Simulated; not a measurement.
Po3+, configuration [Hg] 6p1. Calculated with a radial shooting solver on a logarithmic mesh with Libxc functionals: scalar-relativistic Kohn-Sham, AM05, spin-polarised, spherical densities, finite nucleus; open shells are filled with parallel spins first (spin-orbit coupling, left out, can overturn this in heavy ions); Fermi nuclear charge, rms radius 5.5628 fm.

Unscreened Slater integrals over Kohn-Sham orbitals (eV). They are taken over the spin-up orbitals. Empty in this configuration: 7s.

integral     value
F0(6p,6p)   10.421
F2(6p,6p)   5.7537
F0(6p,6s)   11.337
G1(6p,6s)   7.1639
F0(6p,5d)   12.651
F2(6p,5d)   4.2395
G1(6p,5d)   1.5682
G3(6p,5d)   1.3854
F0(6p,5p)   13.017
F2(6p,5p)   3.3622
G0(6p,5p)  0.59204
G2(6p,5p)  0.80752
F0(6p,7s)   7.0949
G1(6p,7s)  0.89954
F0(6s,6s)   12.697
F0(6s,5d)   14.911
G2(6s,5d)   3.0476
F0(6s,5p)   15.501
G1(6s,5p)   1.2758
F0(6s,7s)   7.3407
G0(6s,7s)  0.44043
F0(5d,5d)   21.055
F2(5d,5d)   11.076
F4(5d,5d)   7.4382
F0(5d,5p)   23.287
F2(5d,5p)   11.894
G1(5d,5p)   14.596
G3(5d,5p)   9.1174
F0(5d,7s)   7.7872
G2(5d,7s)  0.45565
F0(5p,5p)   26.576
F2(5p,5p)   14.339
F0(5p,7s)   7.9229
G1(5p,7s)  0.25777
F0(7s,7s)   5.9784

Derived for the open shells (J is the average intra-shell exchange parameter used in DFT+U). 6p: J = F2/5 = 1.151 eV.

Run time: the run behind this took 0.33 s of wall time on one thread of Intel Xeon Platinum 8375C. The host was shared with other jobs.
